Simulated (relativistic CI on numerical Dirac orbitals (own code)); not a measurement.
Line list: Electric-dipole lines, Og CXII

These numbers are calculated, not measured: Dirac-Coulomb-Breit CI, orbitals from a KLI potential per configuration, model QED, unscaled Slater integrals (own radial code, finite nucleus).

CI space (outside the closed core 1s2): 2s²2p³, 2s2p⁴, 2p⁵, 2s²2p²3s, 2s²2p²3p, 2s²2p²3d, 2p⁴3s, 2s2p³3s, 2s²2p²4s, 2p⁴3p, 2s²2p3s², 2s²2p²4p, 2p⁴3d, 2s2p³3p, 2s²2p²4d, 2s²2p²4f. Levels of other configurations are missing.

```csv
λ vac (Å),Lower,Upper,A (s⁻¹),E lower (eV),E upper (eV)
0.3061,2s²2p³ ²P°3/2 [1],2s²2p²3d ²D3/2 [54],1.21e+16,0.0,40502.7
0.3062,2s²2p³ ²P°3/2 [1],2s²2p²3d ²D5/2 [53],1.58e+16,0.0,40497.3
0.3414,2s²2p³ ²P°3/2 [1],2s2p³3p ²D5/2 [36],5.41e+15,0.0,36316.4
0.3586,2s²2p³ ²D°5/2 [3],2s²2p²4d ²F7/2 [100],5.57e+15,15162.6,49736.7
0.4738,2s²2p³ ⁴S°3/2 [2],2s²2p²3d ⁴P5/2 [67],1.47e+16,15156.3,41321.9
0.4739,2s²2p³ ²D°5/2 [3],2s²2p²3d ²F7/2 [68],1.66e+16,15162.6,41323.8
0.4742,2s²2p³ ⁴S°3/2 [2],2s²2p²3d ²P3/2 [65],6.68e+15,15156.3,41300.7
0.4743,2s²2p³ ²D°5/2 [3],2s²2p²3d ²F5/2 [66],6.18e+15,15162.6,41300.9
0.4757,2s²2p³ ²P°1/2 [4],2s²2p²3d ²P1/2 [70],1.04e+16,15291.5,41356.3
0.4757,2s²2p³ ²P°1/2 [4],2s²2p²3d ²D3/2 [69],1.03e+16,15291.5,41353.5
0.4757,2s²2p³ ²P°3/2 [1],2s²2p²3d ²D5/2 [12],1.03e+16,0.0,26060.9
0.7741,2s²2p³ ⁴S°3/2 [2],2s2p⁴ ²P1/2 [17],3.21e+15,15156.3,31173.6
0.7747,2s²2p³ ²D°5/2 [3],2s2p⁴ ²D3/2 [16],3.01e+15,15162.6,31167.7
0.7787,2s²2p³ ²P°3/2 [1],2s2p⁴ ²P3/2 [7],3.74e+15,0.0,15921.1
0.7811,2s²2p²3p ²P°3/2 [10],2s2p³3p ²D5/2 [60],2.44e+15,25093.5,40967.1
0.7816,2s2p⁴ ²P3/2 [7],2p⁵ ²P°3/2 [18],3.71e+15,15921.1,31784.7
0.7831,2s²2p³ ²D°5/2 [3],2s2p⁴ ²D5/2 [15],1.73e+15,15162.6,30995.2
0.7841,2s²2p³ ⁴S°3/2 [2],2s2p⁴ ⁴P3/2 [14],1.77e+15,15156.3,30968.3
1.3215,2s²2p²3p ²P°3/2 [10],2s²2p²4d ²D5/2 [23],1.07e+15,25093.5,34475.9
1.3357,2s²2p²3d ²F5/2 [49],2s²2p²4f ⁴G°7/2 [104],1.70e+15,40467.5,49750.1
1.3364,2s²2p²3d ²G7/2 [51],2s²2p²4f ²H°9/2 [107],2.21e+15,40477.7,49755.1
1.3393,2s²2p²3d ²D3/2 [11],2s²2p²4f ²F°5/2 [24],2.21e+15,25237.8,34495.1
1.4363,2s²2p²3d ²G9/2 [64],2s²2p²4f ²H°11/2 [115],2.17e+15,41279.8,49912.1
1.4364,2s²2p²3d ⁴D7/2 [63],2s²2p²4f ⁴G°9/2 [112],1.69e+15,41275.9,49907.6
1.4431,2s²2p²3d ²D5/2 [12],2s²2p²4f ²F°7/2 [25],2.16e+15,26060.9,34652.6
2.6761,2s²2p²3s ⁴P1/2 [8],2s²2p²3p ²P°3/2 [10],2.98e+14,20460.5,25093.5
2.6847,2s2p³3s ⁴P°5/2 [34],2s2p³3p ⁴D7/2 [56],2.93e+14,36143.2,40761.3
2.6862,2s²2p²3s ²D5/2 [27],2s²2p²3p ²F°7/2 [43],2.93e+14,35679.5,40295.2
6.5747,2s²2p²4s ⁴P1/2 [19],2s²2p²4p ²P°3/2 [21],6.94e+13,32180.9,34066.7
6.6067,2s²2p²4p ²P°1/2 [20],2s²2p²4d ²D3/2 [22],6.30e+13,32245.8,34122.4
```

Terms are leading LS components. Brackets give the number of a level in order of energy, since labels repeat. The list gives strong lines, with weight on those to low levels, without lines whose two gauges differ by over a factor of 2.5, among the lowest 118 of 289 levels, so that lines to higher ones, which can be the strongest, are missing. Levels whose partners in the same complex of configurations lie outside the list can be far off, and so can their lines. Rates are taken at the computed energies, electric ones in the length gauge.

At this charge energies of transitions that change n are usually good to better than 1 %, and those within a shell (Δn = 0) to a few per cent.

LS names give the leading component of a level, which can be under half, so a name can repeat, a term be missing and a line seem to break the LS rules.

Time and hardware: the calculation behind this took 0.98 s of wall time on one thread (processor not recorded).
